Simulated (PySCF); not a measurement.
**Electron correlation in Cs (caesium, neutral)**

[Xe] 6p1, 2P determinant (an excited configuration). All numbers are calculated (PySCF 2.14, scalar relativity by spin-free X2C-1e, in x2c-TZVPPall with one added diffuse shell each of s, p, d type (12s8p7d2f1g, 94 functions)). Frozen: [Kr] 4d10; 9 electrons correlated.

| level | correlation energy (mhartree) |
| --- | --- |
| CCSD | -164.17 |
| (T) | -4.67 |
| CCSD(T) | -168.84 |

Diagnostics: T1 = 0.017, D1 = 0.0728, largest double amplitude 0.028.

Q: Is a single reference adequate?

A: Yes, within this model without spin-orbit coupling: T1 lies below 0.03 and no double amplitude reaches 0.07.

This basis was not built for core-valence correlation, so the inner-shell part is incomplete.
